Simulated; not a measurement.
The gradient vanishes at this geometry of C2H3B.

```xyz
6

C     -0.1930     0.7435     0.1636
C     -0.5675    -0.5383    -0.0707
B      0.8771    -0.2367    -0.1072
H     -0.6521     1.7053     0.3895
H     -1.4805    -1.1297    -0.1288
H      2.0160    -0.5441    -0.2464
```
Charge 0, spin multiplicity 1.

Q: Is this stationary point a minimum or a saddle point for PBE-D3(BJ)/def2-TZVP, restricted? Give the evidence from the Hessian.

A: Minimum. Modes (cm⁻¹): 645, 770, 849, 868, 894, 989 (the lowest ones). The finite-difference Hessian keeps the D3 coordination weights fixed.
